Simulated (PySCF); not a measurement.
**Property card for `FCC[N+](C)(C(C)C)C`**

C₇H₁₇FN (charge +1).
Atom-mapped SMILES: `[CH3:1][CH:2]([CH3:3])[N+:4]([CH3:5])([CH3:6])[CH2:7][CH2:8][F:9]` (hydrogens: H10, H11, H12 on C1; H13 on C2; H14, H15, H16 on C3; H17, H18, H19 on C5; H20, H21, H22 on C6; H23, H24 on C7; H25, H26 on C8)

GFN2-xTB geometry:

* Point group of the GFN2-xTB geometry: C1
* Rotational constants A, B, C of the GFN2-xTB geometry: 1.966, 1.320, 1.076 GHz

**PBE0/pcSseg-1 ground state and GIAO shieldings, non-relativistic (PySCF)**

* HOMO energy: -13.71 eV
* LUMO energy: -3.11 eV
* HOMO–LUMO gap: 10.60 eV
* Lowest Hirshfeld atomic charge: -0.11 e on C1/C3
* Highest Hirshfeld atomic charge: +0.11 e on N4
* 13C chemical shifts (computed TMS as zero) by class: 81.0 (C8), 69.2 (C2), 66.4 (C7), 48.6 (C5/C6), 18.5 (C1/C3) ppm
* 1H chemical shifts (computed TMS as zero) by class: 5.34 (H25/H26), 3.93 (H13), 3.46 (H23/H24), 3.05 (H17/H18/H19/H20/H21/H22), 1.63 (H10/H11/H12/H14/H15/H16) ppm
* Isotropic shieldings of nuclei other than C and H, by class: 188 (N4), 421 (F9) ppm
* Mayer bond orders between heavy atoms: C1–C2 1.05, C2–C3 1.04, C2–N4 0.77, N4–C5 0.87, N4–C6 0.87, N4–C7 0.85, C7–C8 1.05, C8–F9 0.90

Monoisotopic mass of the ion (most abundant isotopes, electron mass counted): 134.1340 u.

The rotational constants make it an asymmetric top with κ = (2B − A − C)/(A − C) = -0.45, nearer the prolate limit (−1). With B = h/(8π²I), that is 505.379 GHz u Å² over I, the principal moments of inertia are 257.1, 382.9 and 469.8 u Å² (most abundant isotopes).

Isolated species at its GFN2-xTB geometry (one conformer only). NMR classes are plain means over equivalent atoms (diastereotopic ones count apart unless rotation or inversion swaps them), as if these changed places fast; in this geometry the members of some classes differ.

Conformer computed: `[CH3:1][CH:2]([CH3:3])[N+:4]([CH3:5])([CH3:6])[CH2:7][CH2:8][F:9]`: C1–C2–N4–C5 -173°, C2–N4–C7–C8 -64°, N4–C7–C8–F9 69°.

Run time: the PBE0/pcSseg-1 NMR shielding run behind this (26 atoms in its input) took 48 s on one thread (processor not recorded).
